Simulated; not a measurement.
Species: Sb+. Configuration: [Kr] 4d10 5s2 5p1 6s1 (not the ground configuration).

All-electron calculation, scalar-relativistic Kohn-Sham, r2SCAN, spin-polarised, spherical densities, finite nucleus; open shells are filled with parallel spins first (spin-orbit coupling, left out, can overturn this in heavy ions); meta-GGA in the generalised Kohn-Sham scheme; Fermi nuclear charge, rms radius 4.6802 fm. Program: a radial shooting solver on a logarithmic mesh with Libxc functionals.

Energy parts (hartree):
part                        energy
total                  -6481.55314
kinetic                 6779.03591
electron-nucleus      -15652.28556
Hartree                 2561.98361
exchange-correlation    -170.28710

Orbitals (lengths in bohr, moments of r in powers of bohr; r(90%) holds 90 % of the orbital's charge):
orbital  occ.  eigenvalue (hartree)  r(90%)
1s up       1             -1116.184  0.0511
1s down     1             -1116.183  0.0511
2s up       1             -170.8427   0.189
2s down     1             -170.8426   0.189
2p up       3             -153.3114   0.174
2p down     3             -153.3104   0.174
3s up       1             -34.11227   0.485
3s down     1             -34.11119   0.485
3p up       3             -28.35714   0.493
3p down     3             -28.35575   0.493
3d up       5             -19.59133   0.480
3d down     5             -19.58997   0.480
4s up       1              -6.08485    1.14
4s down     1              -6.08145    1.14
4p up       3              -4.31558    1.25
4p down     3              -4.31243    1.25
4d up       5              -1.73569    1.58
4d down     5              -1.72905    1.57
5s up       1              -0.91130    3.06
5s down     1              -0.86731    3.06
5p up       1              -0.56237    3.79
5p down     0              -0.50719    3.59
6s up       1              -0.24001    7.43
5d up       0              -0.19451    6.78
6p up       0              -0.16307    8.77

The highest occupied level is 6s up at -6.531 eV. The configuration is held as typed, so some empty levels lie below it. The density falls to 0.001 e/bohr^3 at r = 4.97 bohr. The spin density at the nucleus is 7.864 e/bohr^3 (1s -0.122, 2s 0.121, 3s 0.120, 4s 0.412, 5s -1.146, 6s 8.479).

Time and hardware: the calculation behind this took 0.37 s of wall time on one thread (processor not recorded).
